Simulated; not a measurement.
```yaml
crystal:
  periodic: [false, false, false]
  atoms:
    - {symbol: C, position_ang: [-5.548865, -0.090550, 1.370142]}
    - {symbol: C, position_ang: [-4.051607, -0.211492, 1.629082]}
    - {symbol: C, position_ang: [-3.195468, 0.225279, 0.442521]}
    - {symbol: C, position_ang: [-1.694992, 0.104543, 0.692631]}
    - {symbol: C, position_ang: [-0.836818, 0.523215, -0.497819]}
    - {symbol: C, position_ang: [0.663229, 0.404344, -0.241571]}
    - {symbol: C, position_ang: [1.516524, 0.783059, -1.450804]}
    - {symbol: C, position_ang: [3.023942, 0.786782, -1.189807]}
    - {symbol: C, position_ang: [3.595712, -0.575452, -0.799633]}
    - {symbol: C, position_ang: [5.107804, -0.569560, -0.609063]}
    - {symbol: S, position_ang: [5.830200, -2.216182, -0.230810]}
    - {symbol: Cu, position_ang: [4.366060, -2.878287, 1.133571]}
    - {symbol: H, position_ang: [-6.141125, -0.413688, 2.240524]}
    - {symbol: H, position_ang: [-5.831023, 0.950857, 1.142707]}
    - {symbol: H, position_ang: [-5.855269, -0.708775, 0.510007]}
    - {symbol: H, position_ang: [-3.776293, 0.390590, 2.514947]}
    - {symbol: H, position_ang: [-3.801625, -1.257032, 1.889034]}
    - {symbol: H, position_ang: [-3.468025, -0.376323, -0.445865]}
    - {symbol: H, position_ang: [-3.440333, 1.272422, 0.180130]}
    - {symbol: H, position_ang: [-1.420675, 0.714746, 1.574526]}
    - {symbol: H, position_ang: [-1.453977, -0.940871, 0.966020]}
    - {symbol: H, position_ang: [-1.079245, 1.566311, -0.777068]}
    - {symbol: H, position_ang: [-1.106564, -0.091785, -1.377625]}
    - {symbol: H, position_ang: [0.890325, -0.631986, 0.070440]}
    - {symbol: H, position_ang: [0.940721, 1.045551, 0.617793]}
    - {symbol: H, position_ang: [1.211233, 1.785866, -1.801582]}
    - {symbol: H, position_ang: [1.291921, 0.090832, -2.284561]}
    - {symbol: H, position_ang: [3.257357, 1.522513, -0.396644]}
    - {symbol: H, position_ang: [3.545359, 1.143329, -2.096757]}
    - {symbol: H, position_ang: [3.138168, -0.926370, 0.150621]}
    - {symbol: H, position_ang: [3.331183, -1.335814, -1.557452]}
    - {symbol: H, position_ang: [5.600110, -0.240117, -1.541977]}
    - {symbol: H, position_ang: [5.392027, 0.154033, 0.174349]}
basis:
  gaussian: {orbitals: def2-TZVP}
magnetization: {spin_polarized: true, initial_magnetization: 2}
hamiltonian: {xc: pbe0, dispersion: d4}
scf: {omitted_lower_state_checks: [starts]}
output: {orbitals: {seedname: orbitals}}
```

```sh
$ dft run in.yaml --threads 4 --pin off --events-out ev --progress --plain --max-ram 6963MiB
```

(1) Does this run fit into the memory that it is given?

## Answers

(1) No. It has 518 basis functions, and the program plans for 9 GiB where 7 GiB are given.

Timing: the PBE0-D4/def2-TZVP single point behind this (33 atoms in its input) lasted 22 s of wall time on 4 threads of Arm Neoverse N1. The host was shared, and the program was a development build.
